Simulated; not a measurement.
def2 core potentials replace the inner electrons of Sn.

Cartesian coordinates (Å):
```xyz
49

Sn     2.1251    -0.0166     0.3918
O      0.8548     1.6924     0.1737
Sn    -1.2071     2.0020     0.6016
O     -2.0841     0.0652     0.5162
Sn    -1.2752    -1.8840     0.8011
O      0.7944    -1.6897     0.3493
O      1.6280    -0.1134    -1.6820
Sn     0.8180     1.8389    -1.9609
O     -1.2515     1.6362    -1.5069
Sn    -2.5708    -0.0337    -1.5682
O     -1.3103    -1.7333    -1.3341
Sn     0.7499    -2.0547    -1.7601
O      3.8000     1.3546    -0.1497
O      2.9093     2.5623    -1.8732
C      3.8275     2.2213    -1.0714
H      4.7999     2.7639    -1.1969
O      0.5025     4.0168    -1.7290
O     -0.8211     4.1369     0.1307
C     -0.1536     4.6199    -0.8296
H     -0.1406     5.7383    -0.8942
O     -3.2753     2.7793     0.4149
O     -4.1893     1.4239    -1.1825
C     -4.1956     2.3857    -0.3591
H     -5.1507     2.9689    -0.3089
O     -4.2400    -1.3835    -1.0390
O     -3.3721    -2.6014     0.6893
C     -4.2792    -2.2556    -0.1215
H     -5.2548    -2.7957    -0.0144
O     -0.9686    -4.0696     0.5472
O      0.3612    -4.1846    -1.3082
C     -0.3170    -4.6704    -0.3552
H     -0.3416    -5.7895    -0.3059
O      2.8159    -2.8351    -1.5903
O      3.7537    -1.4869    -0.0004
C      3.7473    -2.4457    -0.8266
H      4.6990    -3.0336    -0.8926
H     -1.1798     2.2997     2.2913
H     -1.2558    -2.0059     2.5108
H      0.7737     1.9278    -3.6760
H     -2.9221    -0.1134    -3.2482
H      0.7018    -2.3178    -3.4571
C      2.5505     0.0710     2.5306
C      1.3700     0.6022     3.2529
C      0.4859    -0.1374     3.9569
H      3.4433     0.7231     2.5860
H      2.8134    -0.9689     2.8026
H      1.2004     1.6907     3.1690
H      0.6139    -1.2259     4.0771
H     -0.3833     0.3253     4.4488
```
Charge 0, spin multiplicity 1.

Q: Give the total energy, vertical electron affinity (Delta-SCF) and HOMO–LUMO gap at the level CAM-B3LYP-D3(BJ)/def2-SVP // PBE-D3(BJ)/def2-SVP.

A: 
```
Item                                           Result
--------------------------------------  -------------
total energy                            -2991.0188 Ha
vertical electron affinity (Delta-SCF)        0.38 eV
HOMO–LUMO gap                                 7.54 eV
```
